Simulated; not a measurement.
The terbium ion Tb4+, configuration [Kr] 4d10 4f7 5s1.75 5p6 6p0.25 (fractional occupations, a model configuration).

Calculated with a radial shooting solver on a logarithmic mesh with Libxc functionals: Dirac Kohn-Sham, SOGGA, spin-unpolarised, spherical densities, finite nucleus; open shells fill j = l - 1/2 first; Fermi nuclear charge, rms radius 5.06 fm.

Energy parts (hartree):
| part | energy |
|---|---|
| total | -11709.8185 |
| kinetic | 12804.7924 |
| electron-nucleus | -28708.8190 |
| Hartree | 4445.0070 |
| exchange-correlation | -250.7989 |

Orbitals (lengths in bohr, moments of r in powers of bohr):
orbital  occ.  eigenvalue (hartree)      <r>   <1/r>
1s1/2       2             -1904.659  0.02151   73.07
2s1/2       2             -317.2964  0.09099   17.47
2p1/2       2             -301.6792  0.07591   17.45
2p3/2       4             -274.2642  0.08286   15.35
3s1/2       2             -72.00961   0.2391   6.373
3p1/2       2             -65.20972   0.2287   6.290
3p3/2       4             -59.55262   0.2419   5.757
3d3/2       4             -47.81526   0.2142   5.637
3d5/2       6             -46.58113   0.2183   5.505
4s1/2       2             -15.90363   0.5402   2.672
4p1/2       2             -13.23499   0.5510   2.566
4p3/2       4             -11.96275   0.5806   2.385
4d3/2       4              -7.55799   0.6125   2.170
4d5/2       6              -7.32615   0.6229   2.126
5s1/2    1.75              -3.47936    1.266   1.057
5p1/2       2              -2.70195    1.387  0.9536
5p3/2       4              -2.50327    1.463  0.8941
4f5/2       6              -2.07974   0.7744   1.646
4f7/2       1              -2.04602   0.7829   1.629
5d3/2       0              -1.43331    1.890  0.6791
5d5/2       0              -1.41003    1.919  0.6676
6s1/2       0              -1.21160    2.815  0.4606
6p1/2    0.25              -0.99868    3.169  0.4080
6p3/2       0              -0.95746    3.299  0.3905

The highest occupied level is 6p1/2 at -27.175 eV. The configuration is held as typed, so some empty levels lie below it. Summed over all electrons, <r^2> = 33.66 bohr^2, which gives a Langevin (diamagnetic) susceptibility term of -26.7 x 10^-6 cm^3/mol.

The calculation behind this took 0.17 s on one thread (processor not recorded).
